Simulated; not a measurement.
All-electron atom: the krypton ion Kr+ in [Ar] 3d10 4s2 4p5. All-electron calculation, Dirac Kohn-Sham, PW91, spin-unpolarised, spherical densities, finite nucleus; open shells are shared between the two j in proportion to 2j + 1; Fermi nuclear charge, rms radius 4.1884 fm. Program: a radial shooting solver on a logarithmic mesh with Libxc functionals.

Normalised radial functions P(r) = r R(r) (large component), r in bohr:

r,3p3/2,3d3/2,4s1/2
0.001815,0.0018,0.0000,0.0364
0.002383,0.0030,0.0000,0.0463
0.003103,0.0050,0.0000,0.0581
0.00404,0.0084,0.0001,0.0723
0.005303,0.0140,0.0001,0.0895
0.006905,0.0230,0.0003,0.1085
0.008991,0.0374,0.0006,0.1287
0.01171,0.0600,0.0013,0.1483
0.01537,0.0964,0.0027,0.1646
0.02001,0.1496,0.0056,0.1712
0.02606,0.2264,0.0113,0.1619
0.0342,0.3349,0.0229,0.1269
0.04453,0.4681,0.0446,0.0614
0.05799,0.6160,0.0843,-0.0358
0.07612,0.7487,0.1561,-0.1550
0.09911,0.7978,0.2706,-0.2553
0.1291,0.6893,0.4422,-0.2881
0.168,0.3588,0.6725,-0.2025
0.2206,-0.2066,0.9467,0.0188
0.2872,-0.8418,1.1901,0.2872
0.374,-1.3310,1.3306,0.4551
0.4909,-1.4658,1.2972,0.3680
0.6392,-1.2150,1.0882,0.0102
0.8323,-0.7687,0.7735,-0.4654
1.093,-0.3522,0.4458,-0.8328
1.423,-0.1165,0.2078,-0.9076
1.852,-0.0252,0.0731,-0.7150
2.412,-0.0032,0.0180,-0.4145
3.166,-0.0002,0.0026,-0.1668
4.123,0.0000,0.0002,-0.0472
5.368,0.0000,0.0000,-0.0082

3p3/2: eigenvalue -204.55 eV, 1 radial node at r = 0.202 bohr, <r> = 0.544 bohr, 90 % of the charge inside 0.829 bohr. 3d3/2: eigenvalue -94.162 eV, 0 radial nodes, <r> = 0.553 bohr, 90 % of the charge inside 0.906 bohr. 4s1/2: eigenvalue -34.052 eV, 3 radial nodes at r = 0.0531, 0.216, 0.643 bohr, <r> = 1.54 bohr, 90 % of the charge inside 2.27 bohr.

Timing: the calculation behind this needed 0.14 s (wall time) on one thread (processor not recorded).
